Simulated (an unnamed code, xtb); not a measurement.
One start, two levels: C2H8AlN, drawn as C[CH2][AlH][NH2].

```xyz
12

C      0.5908    -0.9009     0.1485
Al     0.7964     1.0238    -0.3568
N     -0.6394     1.9388    -1.2232
C     -0.5737    -1.1010     1.1083
H      0.4181    -1.4926    -0.7750
H      1.5319    -1.2451     0.6267
H      2.1567     1.7942    -0.0332
H     -1.3977     1.2365    -1.3735
H     -0.2920     2.2198    -2.1672
H     -0.4079    -0.5228     2.0422
H     -1.5242    -0.7737     0.6355
H     -0.6591    -2.1771     1.3680
```
Charge 0, spin multiplicity 1.

With GFN2-xTB as run in xtb the first stationary point (minimum) lies 45.0 kJ/mol below the start; the intended bonds are there; point group C1.

### Question
What does PBE0/def2-TZVP, restricted as run in the unnamed code give from the same start?

### Answer
The same connectivity: the first stationary point (minimum) lies 52.9 kJ/mol below the start; the intended bonds are there; point group Cs.
Bond lengths (Å): C1–Al2 1.960, C1–C4 1.529, C1–H5 1.098, C1–H6 1.098, Al2–N3 1.771, Al2–H7 1.589, N3–H8 1.007, N3–H9 1.007, C4–H10 1.094, C4–H11 1.094, C4–H12 1.095; angles (°): Al2–C1–C4 116.4, Al2–C1–H5 107.7, Al2–C1–H6 107.7, C4–C1–H5 110.1, C4–C1–H6 110.1, H5–C1–H6 104.2, C1–Al2–N3 119.7, C1–Al2–H7 123.6, N3–Al2–H7 116.7, Al2–N3–H8 125.4, Al2–N3–H9 124.5, H8–N3–H9 110.1, C1–C4–H10 111.7, C1–C4–H11 111.7 (the first ones only).  Bonds are judged by distance (1.2 times the sum of covalent radii, 1.32 for bridging hydrogen, 1.5 where pieces are held stiffly; atoms across a flat four-ring of two O, N, S or halogen bridges, and doubly bridged s-block atoms, are not joined).
